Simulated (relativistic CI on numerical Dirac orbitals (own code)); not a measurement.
Input to a radial Dirac CI calculation:

```
atom Rn  Z=86  charge=84  electrons=2
nucleus A=222  rms_radius_fm=5.6915
hamiltonian dirac-coulomb  breit=on  qed=on  c_scale=1
orbitals kli  potential=per-configuration
slater_scale 1
correlation none
mixing on
configurations
  1s2
  1s 2p
  1p 2p
  1s 1p
end
```

Question: How did the run end?

Answer: The self-consistent field of one configuration failed: SCF of 1p 2p ended with code -1.
